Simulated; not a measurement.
Values are calculated unless marked as measured or tabulated.
Ho IV, 64 electrons, occupied as [Xe] 4f10. Code: a radial shooting solver on a logarithmic mesh with Libxc functionals. Model: Dirac Kohn-Sham, PBE, spin-unpolarised, spherical densities, finite nucleus; open shells are shared between the two j in proportion to 2j + 1; Fermi nuclear charge, rms radius 5.2022 fm.

Radial electron density D(r) = 4 pi r^2 rho(r):

```
   r/bohr * D(r) (the largest magnitude, 119, reaches the edge; | marks zero)
 0.003204 |            *
   0.0037 |               *
 0.004273 |                  *
 0.004934 |                     *
 0.005699 |                         *
 0.006581 |                             *
 0.007662 |                                 *
 0.008849 |                                    *
  0.01022 |                                       *
   0.0118 |                                         *
  0.01363 |                                          *
  0.01574 |                                          *
  0.01818 |                                        *
  0.02116 |                                       *
  0.02444 |                                     *
  0.02823 |                                     *
   0.0326 |                                      *
  0.03765 |                                         *
  0.04348 |                                             *
  0.05062 |                                                  *
  0.05845 |                                                      *
  0.06751 |                                                      *
  0.07796 |                                                   *
  0.09004 |                                              *
    0.104 |                                          *
   0.1211 |                                         *
   0.1398 |                                            *
   0.1615 |                                               *
   0.1865 |                                                *
   0.2153 |                                           *
   0.2487 |                                  *
   0.2895 |                         *
   0.3344 |                     *
   0.3862 |                      *
    0.446 |                         *
    0.515 |                         *
   0.5948 |                      *
   0.6869 |                *
   0.7997 |           *
   0.9236 |        *
    1.067 |      *
    1.232 |     *
    1.423 |   *
    1.643 |  *
    1.913 | *
    2.209 |*
    2.551 *
    2.946 *
    3.402 *
    3.929 *
    4.574 *
    5.283 *
```

D(r) has 4 maxima, at r = 0.0144, 0.0638, 0.178, 0.483 bohr, and minima at 0.0278, 0.116, 0.345 bohr, inside which lie 2.02, 11.15, 29.52 electrons.

Timing: the calculation behind this took 0.15 s on one thread of Arm Neoverse V2. The host was shared, so the time is rough.
